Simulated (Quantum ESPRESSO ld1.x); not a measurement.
Values are calculated unless marked as measured or tabulated.
All-electron atom: No V in [Rn] 5f12 (the NIST ground configuration). Code: ld1.x of Quantum ESPRESSO 7.5. Model: Dirac Kohn-Sham, PBE, spin-unpolarised, spherical densities, point nucleus; open shells are shared between the two j in proportion to 2j + 1.

Radial electron density D(r) = 4 pi r^2 rho(r):

```
   r/bohr * D(r) (the largest magnitude, 202, reaches the edge; | marks zero)
 0.001019 |           *
  0.00137 |               *
 0.001827 |                     *
 0.002457 |                           *
 0.003277 |                                  *
 0.004405 |                                         *
 0.005875 |                                             *
 0.007899 |                                             *
  0.01054 |                                          *
  0.01405 |                                       *
  0.01889 |                                        *
   0.0252 |                                               *
  0.03388 |                                                      *
  0.04519 |                                                   *
  0.06075 |                                            *
  0.08103 |                                                 *
   0.1089 |                                                     *
   0.1453 |                                         *
   0.1953 |                                    *
   0.2605 |                                        *
   0.3503 |                         *
   0.4672 |              *
   0.6282 |              *
   0.8378 |         *
    1.126 |     *
    1.502 |  *
     2.02 |*
    2.694 *
    3.622 *
    4.831 *
```

D(r) has 4 maxima, at r = 0.00706, 0.0358, 0.102, 0.246 bohr, and minima at 0.0155, 0.0632, 0.177 bohr, inside which lie 2.14, 10.73, 30.23 electrons.

Cost: the calculation behind this took 0.99 s of wall time on one thread (processor not recorded).
